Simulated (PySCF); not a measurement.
C4H5NO, SMILES C1N=COCC=1. Atoms are numbered in the order given.

```xyz
11

C     -1.0378     0.9003     0.0000
C     -1.3377    -0.4059     0.0000
N     -0.3593    -1.4174     0.0000
C      0.8516    -1.0240     0.0000
O      1.3159     0.2367     0.0000
C      0.3955     1.3495     0.0000
H     -1.8149     1.6687     0.0000
H     -2.3733    -0.7564     0.0000
H      1.6850    -1.7374     0.0000
H      0.6309     1.9673    -0.8870
H      0.6309     1.9673     0.8870
```
Charge 0, spin multiplicity 1.

Coordinates come from a B3LYP-D3(BJ)/def2-SVP optimisation. The geometry has at least one imaginary mode, so it is a saddle point at that level. One conformer was computed; it need not be the lowest.

All values below come from PBE/def2-TZVP (PySCF).

ESP charges are fitted to the potential on shells at 1.4 to 2.0 van der Waals radii. Atomic charges (e):

| atom | Mulliken | IAO | meta-Löwdin | ESP fit |
|---|---|---|---|---|
| C1 | -0.17 | -0.21 | -0.18 | -0.60 |
| C2 | -0.07 | -0.05 | [?] | 0.38 |
| N3 | -0.20 | -0.34 | [?] | -0.73 |
| C4 | 0.06 | 0.20 | [?] | 0.66 |
| O5 | -0.19 | -0.31 | -0.30 | -0.54 |
| C6 | -0.01 | -0.07 | -0.02 | 0.66 |
| H7 | 0.11 | 0.16 | [?] | 0.16 |
| H8 | 0.11 | 0.16 | 0.13 | 0.06 |
| H9 | 0.13 | 0.17 | 0.13 | 0.02 |
| H10 | 0.11 | 0.15 | [?] | -0.04 |
| H11 | 0.11 | 0.15 | [?] | -0.04 |

Task: Complete the blanks. (The exact figures need the calculation; the answer reports its results.)

Result: 
- C2, meta-Löwdin: -0.04
- N3, meta-Löwdin: -0.30
- C4, meta-Löwdin: 0.20
- H7, meta-Löwdin: 0.13
- H10, meta-Löwdin: 0.12
- H11, meta-Löwdin: 0.12

Computed Mayer and Wiberg (Löwdin basis) orders of the bonds:
| bond | Mayer | Wiberg |
|---|---|---|
| C1–C2 | 1.85 | 1.99 |
| C2–N3 | 1.16 | 1.44 |
| N3–C4 | 1.86 | 2.20 |
| C4–O5 | 1.19 | 1.73 |
| C1–C6 | 1.02 | 1.25 |
| O5–C6 | 0.96 | 1.36 |
| C1–H7 | 0.93 | 0.83 |
| C2–H8 | 0.97 | 0.84 |
| C4–H9 | 0.95 | 0.86 |
| C6–H10 | 0.94 | 0.87 |
| C6–H11 | 0.94 | 0.87 |
